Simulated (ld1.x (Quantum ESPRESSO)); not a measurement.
**Transferability test, TM potential for Ra (Z = 88)**

radium (Ra), norm-conserving Troullier–Martins (Kleinman–Bylander form), made with ld1.x (Quantum ESPRESSO) 7.5 (LDA (PZ), scalar-relativistic). Core [Rn], reference 6d0 7s0.5 7p0 (charge +1.5). Waves: 7s (bound): rc 3.60 bohr; 7p (bound, empty): rc 4.20 bohr; 6d (bound, empty): rc 3.95 bohr. Local part: the d channel. Core correction: none.

Energies are relative to the spin-unpolarised reference configuration 6d0 7s0.5 7p0; without spin polarisation the order of configurations can differ from experiment. Spin-polarised rows fill each open shell by Hund’s rule, majority spin first.

| valence configuration | charge | ΔE all-electron (eV) | error AE − PS (meV) |
| --- | --- | --- | --- |
| 6d0 7s2 7p0 | 0 | -10.226 | +207 |
| 6d0 7s1 7p0 | +1 | -4.580 | +53 |
| 6d0 7s1.5 7p0 | +0.5 | -7.971 | +139 |
| 6d0 7s0 7p1 | +1 | -1.395 | +38 |
| 6d0 7s1 7p1 | 0 | -7.782 | +118 |
| 6d1 7s1 7p0 | 0 | -8.218 | +364 |
| 6d1 7s0 7p0 | +1 | -2.901 | +296 |

What are ΔE and the potential's error for 6d0 7s0.5 7p0 (spin-polarised)?

ΔE = -0.043 eV all-electron; the error (AE − PS) is +44 meV.

What are ΔE and the potential's error for 6d0 7s1 7p0 (spin-polarised)?

ΔE = -4.717 eV all-electron; the error (AE − PS) is +149 meV.

Levels in the configuration 6d0 7s2 7p0:

| level | all-electron (eV) | pseudo (eV) |
| --- | --- | --- |
| 7s | -3.425 | -3.525 |

Note: ghost states, extra bound levels that the all-electron valence spectrum of the same l lacks: s at -13.4 eV, p at -4.6 eV. A true bound ghost makes a file unfit for plane-wave use.

Run time: the run behind this took 2.3 s (wall time) on one thread (processor not recorded).
